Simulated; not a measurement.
The copper ion Cu2.75+, configuration [Ar] 3d(up 4.25, down 4) (fractional occupations, a model configuration). All-electron calculation, scalar-relativistic Kohn-Sham, r2SCAN, spin-polarised, spherical densities, finite nucleus; meta-GGA in the generalised Kohn-Sham scheme; Fermi nuclear charge, rms radius 3.8823 fm. Program: a radial shooting solver on a logarithmic mesh with Libxc functionals.

Unscreened Slater integrals over Kohn-Sham orbitals (cm^-1). They are taken over the spin-up orbitals.

| integral | value |
|---|---|
| F0(3d,3d) | 234660 |
| F2(3d,3d) | 108770 |
| F4(3d,3d) | 67705 |
| F0(3d,3p) | 249700 |
| F2(3d,3p) | 118180 |
| G1(3d,3p) | 145950 |
| G3(3d,3p) | 88709 |
| F0(3d,3s) | 254600 |
| G2(3d,3s) | 110950 |
| F0(3p,3p) | 268580 |
| F2(3p,3p) | 134410 |
| F0(3p,3s) | 274060 |
| G1(3p,3s) | 181580 |
| F0(3s,3s) | 280030 |

Derived for the open shells (J is the average intra-shell exchange parameter used in DFT+U). 3d: Racah B = F2/49 - 5 F4/441 = 1452 cm^-1, C = 35 F4/441 = 5373 cm^-1, C/B = 3.70, F4/F2 = 0.622, J = (F2 + F4)/14 = 12610 cm^-1.

Cost: the run behind this took 0.2 s of wall time on one thread (processor not recorded).
